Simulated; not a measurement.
Saddle point of C2H4FI, closed shell (C₂H₄FI (CC(F)I) → C₂H₃F (C=CF) + HI; bonds formed: I1–H8; bonds broken: I1–C2, C5–H8), PBE0-D4/def2-TZVP structure:

```json
{"atom": "I1", "x (Å)": "-2.6454", "y (Å)": "-0.1880", "z (Å)": "0.3872"}
{"atom": "C2", "x (Å)": "0.3815", "y (Å)": "-0.6757", "z (Å)": "-0.3630"}
{"atom": "F3", "x (Å)": "0.3829", "y (Å)": "-0.7982", "z (Å)": "-1.6453"}
{"atom": "H4", "x (Å)": "0.2343", "y (Å)": "-1.6095", "z (Å)": "0.1692"}
{"atom": "C5", "x (Å)": "0.5171", "y (Å)": "0.5841", "z (Å)": "0.2278"}
{"atom": "H6", "x (Å)": "0.8714", "y (Å)": "1.3768", "z (Å)": "-0.4244"}
{"atom": "H7", "x (Å)": "0.9249", "y (Å)": "0.5651", "z (Å)": "1.2357"}
{"atom": "H8", "x (Å)": "-0.6666", "y (Å)": "0.7455", "z (Å)": "0.4128"}
```

Energies are electronic, without zero-point energy. Barriers and step energies count from the start structure reached by relaxing down the imaginary mode; all methods use the PBE0-D4 structures, on which another method's saddle can fall below an end. Basis: def2-TZVPP, with def2-QZVPP for the basis limit; cores frozen in the correlated methods. Filled d shells of the heavier atoms are correlated. Core potentials replace the inner electrons of the atoms past krypton. The def2 sets are not built for correlating such inner shells, so the correlated values are less sure here. B3LYP uses VWN-RPA correlation. Extrapolation: Hartree–Fock as exp(−7.88 √X), correlation as X^−2.97.

```csv
method,barrier (kJ/mol),step energy (kJ/mol)
SPW92,180.2,110.4
PBE-D4,180.0,92.9
BLYP-D4,?,76.8
r2SCAN-D4,190.6,96.2
B97M-V,199.6,88.4
PBE0-D4,206.7,99.7
B3LYP-D4,?,83.6
r2SCAN0-D4,210.4,100.7
BHLYP-D4,222.2,91.0
CAM-B3LYP-D4,217.7,86.8
wB97X-V,?,98.6
wB97M-V,223.9,91.1
B2PLYP,211.0,85.5
PBE-QIDH,230.7,104.5
RPA on PBE,220.0,88.4
HF,227.9,72.8
MP2,246.4,99.5
CCSD,243.5,87.0
CCSD(T),233.1,88.3
```

Problem. Fill in the withheld barriers. (An estimate is asked for; the value comes from the calculation.)

Solution. By the calculation: wB97X-V 233.0; B3LYP-D4 196.1; BLYP-D4 173.5 kJ/mol. Each is the energy of the saddle less that of the start structure, by the same method.

For comparison, the barrier by CCSD(T) at an estimated basis limit (MP2 extrapolated from triple and quadruple zeta, plus CCSD(T) − MP2 in triple zeta) is 231.8 kJ/mol.

The T1 diagnostic stays at or below 0.029. The T1 diagnostic is large here, which may signal multireference character or strong orbital relaxation, so CCSD(T) is less sure.

For scale, one of the runs: CCSD(T)/def2-TZVPP, 199 basis functions (an equivalent command: `dft run in.yaml --threads 4`). Time: 97 s of wall clock on 4 CPU threads; the host was shared. Peak host memory: 2.9 GiB.
